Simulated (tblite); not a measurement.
Compound: C6H11NSi2.
Bonds: Si1–N2, N2–Si3, Si3–C4, C4–C5 (aromatic), C5–C6 (aromatic), C6–C7 (aromatic), C7–C8 (aromatic), C8–C9 (aromatic), C4–C9 (aromatic). Hydrogens: H10, H11, H12 on Si1; H13 on N2; H14, H15 on Si3; H16 on C5; H17 on C6; H18 on C7; H19 on C8; H20 on C9.

Computed with GFN2-xTB (tblite), gas phase: L-BFGS steps from a force-field or distance-geometry start until the largest atomic force falls under 0.01 eV/Å.

Step 42: E = -676.4674 eV
```
atom  x, y, z in Å  |  force x, y, z in eV/Å
Si1     3.7749   -0.7278   -0.9226   -0.051  -0.018   0.021
N2      2.0874   -0.7478   -0.5285    0.017   0.017   0.009
Si3     1.2378    0.2723    0.5832    0.068   0.029  -0.042
C4     -0.6030    0.2842    0.1911   -0.023   0.015   0.043
C5     -1.2654    1.4558   -0.1563    0.005  -0.024   0.005
C6     -2.6406    1.4844   -0.3057   -0.017   0.028  -0.043
C7     -3.3866    0.3338   -0.1108    0.018   0.032   0.006
C8     -2.7406   -0.8456    0.2199   -0.048  -0.011  -0.024
C9     -1.3663   -0.8644    0.3691   -0.018  -0.027  -0.012
H10     4.4887   -0.2169    0.2450   -0.015  -0.023  -0.004
H11     4.1517   -2.1047   -1.2429    0.002  -0.026  -0.001
H12     4.0173    0.1392   -2.0785    0.019   0.030  -0.043
H13     1.5296   -1.4139   -1.0386   -0.001   0.028   0.006
H14     1.3853   -0.2489    1.9479    0.056  -0.018   0.077
H15     1.7975    1.6231    0.4928   -0.026   0.000  -0.014
H16    -0.6881    2.3576   -0.3040   -0.041   0.018   0.006
H17    -3.1324    2.4092   -0.5715   -0.022   0.011   0.001
H18    -4.4647    0.3557   -0.2072    0.079   0.007  -0.020
H19    -3.3169   -1.7473    0.3684    0.008  -0.038   0.010
H20    -0.8708   -1.7871    0.6365   -0.010  -0.029   0.019
```

Step 43: E = -676.4686 eV
```
atom  x, y, z in Å  |  force x, y, z in eV/Å
Si1     3.7731   -0.7326   -0.9245   -0.050   0.000   0.014
N2      2.0875   -0.7451   -0.5261   -0.007   0.027   0.024
Si3     1.2392    0.2749    0.5871    0.053   0.035  -0.012
C4     -0.6027    0.2889    0.1938    0.011   0.008   0.026
C5     -1.2657    1.4596   -0.1568    0.003  -0.034   0.006
C6     -2.6408    1.4841   -0.3096   -0.012   0.025  -0.015
C7     -3.3844    0.3323   -0.1129    0.021   0.016  -0.006
C8     -2.7369   -0.8462    0.2176   -0.027  -0.019  -0.016
C9     -1.3629   -0.8626    0.3677   -0.002  -0.005   0.008
H10     4.4862   -0.2227    0.2426    0.004  -0.021   0.010
H11     4.1419   -2.1106   -1.2472    0.008  -0.031  -0.002
H12     4.0144    0.1365   -2.0789    0.025   0.028  -0.049
H13     1.5272   -1.4090   -1.0354   -0.017   0.018  -0.006
H14     1.3888   -0.2539    1.9514    0.049   0.004   0.036
H15     1.7915    1.6301    0.5003   -0.019  -0.025  -0.012
H16    -0.6896    2.3629   -0.3044   -0.052  -0.002   0.012
H17    -3.1370    2.4071   -0.5727   -0.014   0.019  -0.012
H18    -4.4620    0.3509   -0.2105    0.063   0.014  -0.019
H19    -3.3084   -1.7500    0.3683   -0.017  -0.039   0.002
H20    -0.8647   -1.7838    0.6374   -0.021  -0.018   0.011
```

Question: Estimate the geometry and energy of step 44. (The exact step hangs on the optimiser's Hessian estimate; all steps are aligned on step 43, rigid shifts and turns removed.)

Answer: E = -676.4692 eV, largest force 0.051 eV/Å
```
atom  x, y, z in Å  |  force x, y, z in eV/Å
Si1     3.7719   -0.7350   -0.9255   -0.028   0.010  -0.005
N2      2.0878   -0.7434   -0.5244   -0.023   0.023   0.022
Si3     1.2409    0.2767    0.5892    0.018   0.023   0.024
C4     -0.6023    0.2912    0.1960    0.024  -0.003   0.014
C5     -1.2658    1.4609   -0.1569   -0.001  -0.024   0.006
C6     -2.6410    1.4845   -0.3121   -0.001   0.012   0.005
C7     -3.3827    0.3321   -0.1142    0.021  -0.005  -0.014
C8     -2.7354   -0.8467    0.2161    0.000  -0.021  -0.006
C9     -1.3613   -0.8619    0.3671    0.007   0.006   0.019
H10     4.4844   -0.2262    0.2421    0.012  -0.021   0.011
H11     4.1367   -2.1143   -1.2494    0.008  -0.021  -0.001
H12     4.0130    0.1356   -2.0803    0.024   0.013  -0.033
H13     1.5263   -1.4062   -1.0336   -0.026   0.015  -0.010
H14     1.3925   -0.2571    1.9537    0.044   0.025   0.000
H15     1.7866    1.6343    0.5034   -0.007  -0.024  -0.011
H16    -0.6913    2.3654   -0.3043   -0.047  -0.008   0.015
H17    -3.1399    2.4066   -0.5734   -0.003   0.020  -0.018
H18    -4.4593    0.3489   -0.2128    0.031   0.017  -0.019
H19    -3.3042   -1.7521    0.3684   -0.028  -0.027  -0.007
H20    -0.8620   -1.7824    0.6380   -0.026  -0.011   0.006
```

The energy changes by -0.0007 eV. The first-order estimate −F·Δx gives -0.0010 eV and the mean of the old and new forces, exact on a quadratic surface, -0.0007 eV. The step makes an angle of 71° with the force vector and moves no atom by more than 0.007 Å.

What follows is the cost of the whole relaxation. On Arm Neoverse V2, one thread, no GPU, shared host with 96 logical CPUs at a one-minute load of 66, this took 1.4 s wall.
